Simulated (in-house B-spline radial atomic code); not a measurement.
Checks on a self-consistent run for Rn2+, [Xe] 4f14 5d9 6s2 6p4 8s1. Method: Dirac-Hartree-Fock, average of configuration, Fermi nucleus of rms radius 5.6915 fm. Calculated with a B-spline radial code for spherical atoms.

```tsv
orbital	q	ε (Eh)	<1/r>	<r²>	small-component weight
1s1/2	2	-3642.40972	109.17	0.000315311	0.10894
2s1/2	2	-670.10607	27.2407	0.0046941	0.025369
2p1/2	2	-643.63738	27.1498	0.00328665	0.025439
2p3/2	4	-542.41122	21.0719	0.00445752	0.022064
3s1/2	2	-168.12997	9.98023	0.0303022	0.0086301
3p1/2	2	-156.19424	9.87633	0.0274768	0.0085644
3p3/2	4	-133.02977	8.28618	0.0336723	0.0075922
3d3/2	4	-113.86648	8.1677	0.0255885	0.0074471
3d5/2	6	-109.05837	7.82538	0.0272582	0.0071907
4s1/2	2	-42.60263	4.24211	0.143268	0.0030124
4p1/2	2	-37.30646	4.13041	0.144572	0.0029138
4p3/2	4	-31.40745	3.60347	0.172812	0.0025689
4d3/2	4	-22.83145	3.40648	0.176844	0.0023528
4d5/2	6	-21.72216	3.28739	0.186451	0.0022588
5s1/2	2	-9.64806	1.79829	0.666683	0.00085256
5p1/2	2	-7.62462	1.68546	0.744539	0.0007694
5p3/2	4	-6.37695	1.4985	0.892733	0.00066024
4f5/2	6	-10.47847	2.97777	0.191769	0.001899
4f7/2	8	-10.21281	2.93283	0.19702	0.0018605
5d3/2	3.6	-3.38411	1.26949	1.21906	0.00049515
5d5/2	5.4	-3.20744	1.22589	1.2933	0.0004682
6s1/2	2	-2.05342	0.734891	3.5087	0.00018701
6p1/2	1.3333	-1.49877	0.651646	4.40085	0.00015083
6p3/2	2.6667	-1.29838	0.583858	5.31435	0.00012521
8s1/2	1	-0.30048	0.168508	64.5899	1.5243e-05
```

Electron-electron repulsion V_ee = 8474.6875 hartree.

**Question.** What total energy follows from the eigenvalues?

**Answer.** The eigenvalues count the repulsion twice, so E = Σqε - V_ee = -15123.639 - 8474.688 = -23598.327 hartree; the run printed -23598.327.

**Question.** Does the Dirac virial theorem hold?

**Answer.** For a point nucleus E = -2c²Σq·w, with w the small-component weight. Here Σq·w = 0.62794 and c = 137.0360, so the ratio E/(-2c²Σq·w) is 1.000607; the finite nucleus accounts for the departure from 1.

**Question.** What diamagnetic shielding (Lamb formula) and susceptibility (Langevin formula) do the radii give?

**Answer.** σ = (α²/3)Σq<1/r> = 697.944/(3·137.036²) = 12389 ppm, and χ = -0.79199×10⁻⁶·Σq<r²> = -91.7×10⁻⁶ cm³/mol with Σq<r²> = 115.78 bohr². Both are non-relativistic formulas without the paramagnetism of open shells; for so heavy an element the full relativistic shielding is larger by tens of per cent and can be twice as large.

Run time: the run behind this needed 2.6 s on one thread (processor not recorded).
